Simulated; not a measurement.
`OCOB[SiH3]` + `C[SiH](O)O` → `C[SiH](O)O[SiH3]` + `BOCO`  (cleavage of the Si–B bond)

Program: an electronic-structure code. Geometries: PBE0-D4/def2-TZVP. ΔE: electronic, gas phase. CBS: MP2 limit from def2 TZ/QZ plus the TZ coupled-cluster correction, frozen cores. Functionals use def2-TZVPP. B3LYP here is the variant with VWN-RPA as its local correlation; programs differ in this. Each species was taken in one conformer, which may not be the lowest.

`OCOB[SiH3]`:

```xyz
12

O     1.547    0.167   -0.925
C     0.641   -0.850   -1.170
O     0.178   -1.452    0.030
B    -0.505   -0.738    0.951
Si   -0.980    1.234    0.802
H     2.356   -0.214   -0.569
H    -0.196   -0.397   -1.706
H     1.073   -1.663   -1.759
H    -0.804   -1.360    1.935
H    -1.040    1.764   -0.589
H     0.033    2.026    1.557
H    -2.303    1.483    1.443
```

`C[SiH](O)O`:

Z-matrix (Å, degrees):
```
C
Si 1 1.852
H 1 1.093 2 111.0
H 1 1.093 2 110.6 3 119.4
H 1 1.092 2 110.8 3 -120.4
O 2 1.647 1 105.2 3 -58.4
O 2 1.646 1 112.8 3 64.2
H 2 1.484 1 113.0 3 -179.4
H 6 0.958 2 117.2 1 -175.7
H 7 0.958 2 117.6 1 -54.3
```

`C[SiH](O)O[SiH3]`:

Cartesian coordinates in Å:
```
C -1.527 -1.067 -0.480
Si -0.833 0.619 -0.174
O -0.404 1.216 -1.645
O 0.456 0.551 0.832
Si 1.964 -0.046 1.027
H -2.408 -1.009 -1.123
H -1.817 -1.544 0.458
H -0.789 -1.703 -0.975
H -1.799 1.532 0.488
H -0.131 2.133 -1.694
H 2.055 -1.431 0.491
H 2.280 -0.060 2.477
H 2.951 0.809 0.317
```

`BOCO`:

Cartesian coordinates in Å:
```
B -0.727 0.762 1.172
O -0.588 -0.303 0.363
C 0.582 -0.497 -0.410
O 0.355 -0.187 -1.738
H 0.175 1.548 1.289
H -1.764 0.868 1.758
H 0.869 -1.545 -0.274
H 1.377 0.167 -0.062
H -0.280 -0.813 -2.098
```

Task: Is it downhill or uphill in electronic energy at CCSD(T)/CBS, and by how much? (An estimate is asked.)

Result: The calculation gave: Downhill: ΔE = -127.8 kJ/mol.

Task: What do these levels give: PBE0-D4, ωB97X-V, ωB97M-V, B2PLYP, PBE, PBE0, B3LYP, HF/def2-TZVPP, CCSD/def2-TZVPP, MP2/def2-QZVPP, SCS-MP2/def2-QZVPP, HF/CBS(def2)? (An estimate is asked.)

Result: Computed: PBE0-D4 -113.4, ωB97X-V -124.6, ωB97M-V -127.3, B2PLYP -133.5, PBE -103.8, PBE0 -113.4, B3LYP -130.6, HF/def2-TZVPP -159.0, CCSD/def2-TZVPP -130.9, MP2/def2-QZVPP -136.6, SCS-MP2/def2-QZVPP -141.0, HF/CBS(def2) -162.5 kJ/mol.

Largest T1 diagnostic among the species: 0.014.

From PBE to PBE0 (25 % exact exchange), in def2-TZVPP and without D4, ΔE moves by −9.7 kJ/mol. In def2-TZVPP, CCSD(T) changes the Hartree–Fock value by +32.5 kJ/mol (the triples alone add +4.5 kJ/mol) and MP2 changes it by +24.3 kJ/mol.

Wall times of runs on species here (9 to 13 atoms): PBE0-D4/def2-TZVPP single point (4 runs), 1.9 to 3.1 s each on 2 to 4 threads, plus one NVIDIA H100 GPU for one of the runs; B97M-V/def2-TZVPP single point (3 runs), 6 to 8.5 s each on 2 to 4 threads; PBE0-D4/def2-TZVP relaxation (4 runs), 21 to 52 s each on 2 to 4 threads, plus one NVIDIA H100 GPU for one of the runs; PBE0-D4/def2-TZVP vibrational analysis (3 runs), 1.9 to 2.2 min each on 2 to 4 threads. They ran on various AMD EPYC, Arm Neoverse and Intel Xeon processors (where recorded). Some hosts and some GPUs were shared, so the times are rough. The program was a development build.
